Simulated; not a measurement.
Coupled-cluster run, CH6FGeSb (`F[CH]([GeH3])[SbH2]`).

```yaml
crystal:
  periodic: [false, false, false]
  atoms:
    - {symbol: F, position_ang: [0.308519, 1.659158, 1.313223]}
    - {symbol: C, position_ang: [-0.111755, 0.406722, 0.866494]}
    - {symbol: Ge, position_ang: [-0.685627, 0.536929, -1.015473]}
    - {symbol: Sb, position_ang: [1.501542, -1.024618, 1.245220]}
    - {symbol: H, position_ang: [-0.950972, 0.096121, 1.497030]}
    - {symbol: H, position_ang: [-1.817371, 1.570911, -1.156719]}
    - {symbol: H, position_ang: [0.518422, 0.961525, -1.867658]}
    - {symbol: H, position_ang: [-1.183145, -0.847883, -1.458076]}
    - {symbol: H, position_ang: [2.040165, -1.056058, -0.379915]}
    - {symbol: H, position_ang: [0.463321, -2.354006, 0.958874]}
basis:
  gaussian: {orbitals: def2-TZVPP}
correlation: {method: ccsd_t}
output: {orbitals: {seedname: orbitals}}
```

```sh
$ dft run in.yaml --threads 4 --pin off --events-out ev --progress --plain
```

Output of the program, abridged:

```
Functional definition: HF
1635 factors; integrals over basis functions are off by at most 8.9e-4 eV
mean field evaluation 1: about -66813.5045 eV, gradient 2.5e1 eV
mean field evaluation 2: about -66813.7135 eV, gradient 2.6e1 eV
mean field evaluation 4: about -66815.7047 eV, gradient 3.7e0 eV
mean field evaluation 8: about -66815.7554 eV, gradient 2.3e-1 eV
mean field -66815.75562942 eV, -2455.4337300354 hartree, gradient 1.8e-6 eV, S^2 0.000000; 0 other end points of the search recorded, 0 dependent functions left out
15 core orbitals not correlated: weight in the atoms' cores, before any rotation towards them, 1.000 or more for the frozen orbitals, at most 0.000 for the correlated occupied ones
reference -66815.75562942 eV, -2455.4337300354 hartree; 23, 23 occupied and 206, 206 virtual orbitals, 1635 factors
second order -28.42203390 eV of doubles, -0.00000000 eV of singles
cycle   1  -28.08727349 eV  change    3.3e-1 eV  update   1.3e-1
cycle   2  -28.90719554 eV  change   -8.2e-1 eV  update   3.8e-2
cycle   3  -29.04305222 eV  change   -1.4e-1 eV  update   2.0e-2
cycle   4  -29.02468098 eV  change    1.8e-2 eV  update   5.5e-3
cycle   5  -29.02069286 eV  change    4.0e-3 eV  update   2.5e-3
cycle   6  -29.02184659 eV  change   -1.2e-3 eV  update   7.6e-4
cycle   7  -29.02151802 eV  change    3.3e-4 eV  update   3.0e-4
cycle   8  -29.02137729 eV  change    1.4e-4 eV  update   9.8e-5
cycle   9  -29.02142070 eV  change   -4.3e-5 eV  update   4.1e-5
cycle  10  -29.02144270 eV  change   -2.2e-5 eV  update   1.3e-5
perturbative correction -0.97465993 eV, -0.0358180918 hartree
Total energy: -66845.75173205 eV, -2456.5360664748 hartree
```

Run time 3.5 min (4 threads of a server CPU on a shared host); peak host memory 5.6 GiB.

Correlation energy per correlated electron: -0.652 eV. T1 diagnostic: 0.0132.
